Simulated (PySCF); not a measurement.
```xyz
3
charge 0 multiplicity 4, angstrom
Fm    0.0000    0.0000    0.1009
O     0.0000    0.0000   -1.7588
H     0.0000    0.0000    2.1599
```

Level of theory: UB3LYP in PySCF with Fm Stuttgart RSC 1997 with ECP60, O def2-SVP, H def2-SVP; scalar-relativistic core potentials, no spin–orbit coupling; density-fitted integrals.

This geometry of HFmO is a stationary point at this level.

(1) What is the point group?

(2) Is it a minimum?

(3) Which band is strongest in the infrared?

(4) What are the dipole moment and the gap between the highest occupied and lowest empty levels of either spin?

(5) Give the atomic charges and bond orders.

## Answers

(1) C∞v.

(2) Yes: all harmonic wavenumbers are real, though the softest, 57 cm⁻¹, leaves little margin.

(3) 57 cm⁻¹ (π), 476 km/mol.

(4) 2.05 D and 2.55 eV.

(5) 
| atom | Mulliken | Löwdin | polar tensor | spin (Mulliken) | Mayer order to Fm1 |
| --- | --- | --- | --- | --- | --- |
| Fm1 | 0.56 | -0.08 | 1.33 | 2.28 | – |
| O2 | -0.44 | 0.14 | -0.86 | 0.50 | 2.11 |
| H3 | -0.13 | -0.05 | -0.47 | 0.22 | 0.87 |

Other isomers or separated fragments may lie lower. Open d and f shells are described by one determinant, and the ground state may have another occupation or spin. The pruned grid is coarse for the open f shell: energies are uncertain by about 2 kJ/mol and soft modes are noisy. At this level a doublet minimum of C∞v symmetry lies 2 kJ/mol below this structure. Spin–orbit coupling, left out here, can matter for elements this heavy.

Timing: of two timed runs behind this (inputs of 3 atoms), the shorter needed 41 s of wall time and the longer 49 s, on 4 threads (processor not recorded).
